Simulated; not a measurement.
Excited configurations of Pu I: one electron is placed in a higher orbital outside [Rn] 5f6 7s1. The ground configuration is [Rn] 5f6 7s2. Calculated with a radial shooting solver on a logarithmic mesh with Libxc functionals: Dirac Kohn-Sham, LDA (Slater exchange, Perdew-Wang correlation), spin-unpolarised, spherical densities, finite nucleus; open shells are shared between the two j in proportion to 2j + 1; Fermi nuclear charge, rms radius 5.8948 fm. Excitation = E - E(ground); binding = E(ion) - E, where the ion is the core of charge +1; n* = 1/sqrt(2 binding) in atomic units, and the quantum defect is n - n*. Eigenvalue and <r> are those of j = l + 1/2.

outer orbital  excitation (eV)  binding (eV)     n*  quantum defect  eigenvalue (eV)  <r> (bohr)
6d                       2.551         4.028  1.838           4.162           -1.152       3.967
6f                       5.648         0.930  3.825           2.175           -0.431       16.85
7p                       3.053         3.525  1.965           5.035           -1.594       6.200
7d                       5.118         1.460  3.052           3.948           -0.711       11.99
7f                       5.926         0.652  4.567           2.433           -0.371       28.32

The Delta-SCF ionisation energy is 6.578 eV (NIST Atomic Spectra Database: 6.026 eV, measured). Self-interaction in the functional shifts the binding energies and quantum defects, so they are the method's values and not measured ones. Spin polarisation and multiplet splitting are left out, so open shells lie too high by an amount that depends on their filling. Sharing an open shell by 2j + 1 raises it above the true ground level by a part of the spin-orbit splitting, which enters the differences from NIST.

Beside tabulated values, note that spin-unpolarised runs miss the spin-polarisation part of the exchange energy of open shells.

Run times: 7 timed runs behind this took 0.22 to 0.33 s of wall time each (median 0.25 s), on one thread (processor not recorded).
